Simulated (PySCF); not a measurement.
Spectrum to structure. The calculation used TDDFT PBE0/def2-SVPD, vertical, gas phase, core orbitals frozen in the response in PySCF. Geometries: PBE0-D3(BJ)/def2-SVP, one conformer each.

| state | ν̃ (cm⁻¹) | f | main configurations (H = HOMO, L = LUMO) |
| --- | --- | --- | --- |
| S1 | 46560 | 0.0015 | H→L (94%) |
| S2 | 60100 | 0.014 | H→L+1 (86%) |
| S3 | 63360 | 0.099 | H-1→L (86%) |
| S4 | 64450 | 0.0004 | H-2→L (83%), H-5→L (8%) |
| S5 | 65550 | 0.0080 | H→L+2 (75%), H→L+3 (13%) |
| S6 | 66810 | 0.024 | H→L+3 (75%), H→L+2 (13%) |
| S7 | 67020 | 0.018 | H-1→L+1 (94%) |
| S8 | 67730 | 0.052 | H-3→L (66%), H→L+4 (19%) |
| S9 | 68490 | 0.016 | H→L+4 (56%), H-3→L (21%), H→L+5 (10%) |
| S10 | 70660 | 0.014 | H-5→L (43%), H-4→L (29%), H-2→L (11%) |

Triplets computed (Tamm–Dancoff): 5.27, 6.00, 7.38, 7.57 eV.

Question: Which structure fits? All have the formula C7H13FO2.
A. `CC[C@@]1(O[C@H](C)F)CCO1`
B. `C[C@H](F)C(=O)OC(C)(C)C`
C. `CO[C@@H]1CC[C@H](CF)CO1`
D. `COC(OC)/C(C)=C(\C)F`
E. `CO[C@@]1(F)CCCCOC1`

Answer: B. Its S1, at 5.77 eV, is the lowest among the candidates; the nearest of the others has S1 at 6.37 eV. S1 is HOMO→LUMO (94%). S1 has the pattern of n→π* at C=O. At the same level the other candidates give, for their lowest levels:
- `CO[C@@]1(F)CCCCOC1`: 6.94 eV (f 0.007); 7.39 eV (f 0.018); 7.64 eV (f 0.003); 7.74 eV (f 0.017); 8.07 eV (f 0.028); T1 6.83 eV; HOMO -7.33, LUMO 0.67 eV
- `CO[C@@H]1CC[C@H](CF)CO1`: 7.29 eV (f 0.003); 7.49 eV (f 0.011); 7.71 eV (f 0.028); 7.77 eV (f 0.008); 7.99 eV (f 0.006); T1 7.19 eV; HOMO -7.71, LUMO 0.64 eV
- `CC[C@@]1(O[C@H](C)F)CCO1`: 7.40 eV (f 0.001); 7.76 eV (f 0.005); 7.96 eV (f 0.015); 8.10 eV (f 0.004); 8.16 eV (f 0.011); T1 7.25 eV; HOMO -7.86, LUMO 0.69 eV
- `COC(OC)/C(C)=C(\C)F`: 6.37 eV (f 0.000); 6.63 eV (f 0.140); 6.90 eV (f 0.228); 6.97 eV (f 0.002); 7.06 eV (f 0.001); T1 4.09 eV; HOMO -6.81, LUMO 0.36 eV

Conformer computed: `[CH3:1][C@H:2]([F:3])[C:4](=[O:5])[O:6][C:7]([CH3:8])([CH3:9])[CH3:10]`: C1–C2–C4–O5 -63°, C2–C4–O6–C7 180°, C4–O6–C7–C8 -62°.

Without π bonds the low states are Rydberg-like; a valence basis with one diffuse set may place them up to an eV too high.

Time and hardware: 5 timed runs behind this (TDDFT PBE0/def2-SVPD; inputs of 23 atoms) took 5 to 14 min of wall time each (median 8.8 min), on one thread of Arm Neoverse V2. The hosts were shared with other jobs.
